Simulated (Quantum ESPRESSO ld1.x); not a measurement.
Species: neutral thorium. Configuration: [Rn] 6d1 7s2 5f1 (not the ground configuration). Calculated with ld1.x of Quantum ESPRESSO 7.5: scalar-relativistic Kohn-Sham, LDA (Slater exchange, Perdew-Zunger correlation), spin-polarised, spherical densities, point nucleus; open shells are filled with parallel spins first.

Unscreened Slater integrals over Kohn-Sham orbitals (hartree). They are taken over the spin-up orbitals.

F0(5f,5f): 0.52568
F2(5f,5f): 0.24831
F4(5f,5f): 0.15789
F6(5f,5f): 0.11442
F0(5f,6d): 0.33194
F2(5f,6d): 0.11804
F4(5f,6d): 0.066133
G1(5f,6d): 0.095048
G3(5f,6d): 0.063588
G5(5f,6d): 0.045906
F0(5f,7s): 0.26876
G3(5f,7s): 0.027280
F0(5f,6p): 0.48759
F2(5f,6p): 0.23014
G2(5f,6p): 0.17897
G4(5f,6p): 0.12679
F0(6d,6d): 0.27133
F2(6d,6d): 0.13870
F4(6d,6d): 0.090544
F0(6d,7s): 0.23691
G2(6d,7s): 0.096055
F0(6d,6p): 0.33061
F2(6d,6p): 0.14359
G1(6d,6p): 0.14642
G3(6d,6p): 0.091217
F0(7s,7s): 0.21745
F0(7s,6p): 0.26746
G1(7s,6p): 0.025946
F0(6p,6p): 0.47025
F2(6p,6p): 0.25632

Derived for the open shells (J is the average intra-shell exchange parameter used in DFT+U). 6d: Racah B = F2/49 - 5 F4/441 = 0.001804 hartree, C = 35 F4/441 = 0.007186 hartree, C/B = 3.98, F4/F2 = 0.653, J = (F2 + F4)/14 = 0.01637 hartree. 5f: F4/F2 = 0.636, F6/F2 = 0.461, J = (286 F2 + 195 F4 + 250 F6)/6435 = 0.02027 hartree.

The run behind this took 1.1 s of wall time on one thread (processor not recorded).
